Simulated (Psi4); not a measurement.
Here is a job for Psi4.
```
memory 2 GB

molecule {
-1 2
  C    -0.50390000   -0.01360000    0.01140000
  S     1.12520000    0.78930000   -0.10180000
  H    -0.59580000   -0.52580000    0.96380000
  H    -1.23950000    0.78140000   -0.05410000
  H    -0.63110000   -0.70500000   -0.81550000
  H     1.84520000   -0.32630000   -0.00380000
}

set basis 3-21g
set reference uhf

energy('scf')
print_variables()
```

Task: What does this run give for the number of basis functions, <S^2>, total energy, nuclear repulsion energy?

Result: 
```json
{
  "number_of_basis_functions": "30",
  "<S^2>": "0.761",
  "total_energy": "-435.3488 Eh",
  "nuclear_repulsion_energy": "56.4425 Eh"
}
```

A gas-phase anion may not be bound at this level; its values then depend on the basis.

These values belong to the state on which the SCF converged, which isn't shown to be the lowest.
